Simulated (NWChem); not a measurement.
```csv
,SMILES,formula,geometry optimised at
A,[OH][Sr][Cl],SrHOCl,PBE0/def2-SVP
B,OCB(O)O,CH5BO3,B3LYP/6-31G* (spherical d)
C,[OH][PbH],"PbH2O, singlet",PBE-D3(BJ)/def2-SVP
D,[NH2][SnH2][Cl],SnNH4Cl,PBE0/def2-SVP
```

Rank by lowest singlet excitation energy, lowest first, as NWChem gives it at LRC-wPBEh/def2-SVP, full TDDFT; def2 core potentials past Kr. Flexible species stand in one conformer each, which need not be the lowest.

C (3.25 eV), A (4.71 eV), D (6.28 eV), B (7.26 eV)
